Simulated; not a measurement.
Ra2+, configuration [Rn] (the NIST ground configuration). Calculated with a radial shooting solver on a logarithmic mesh with Libxc functionals: Dirac Kohn-Sham, PW91, spin-unpolarised, spherical densities, point nucleus.

Normalised radial functions P(r) = r R(r) (large component), r in bohr:

r	7s1/2
0.0005701	0.0150
0.000785	0.0187
0.001072	0.0230
0.001477	0.0281
0.002018	0.0336
0.002779	0.0393
0.003796	0.0441
0.005228	0.0468
0.007142	0.0452
0.009835	0.0364
0.01354	0.0177
0.0185	-0.0106
0.02548	-0.0448
0.03481	-0.0688
0.04794	-0.0614
0.06549	-0.0083
0.09019	0.0702
0.1232	0.0979
0.1697	0.0113
0.2337	-0.1201
0.3192	-0.1054
0.4396	0.0924
0.6006	0.2030
0.8271	0.0092
1.13	-0.2748
1.556	-0.2620
2.126	0.1087
2.928	0.5109
4.032	0.5896
5.508	0.3452
7.585	0.0967
10.36	0.0132

7s1/2 (empty): eigenvalue -12.722 eV, 6 radial nodes at r = 0.0166, 0.0678, 0.174, 0.385, 0.835, 1.97 bohr, <r> = 3.93 bohr, 90 % of the charge inside 5.51 bohr.

Run time: the run behind this took 0.14 s (wall time) on one thread (processor not recorded).
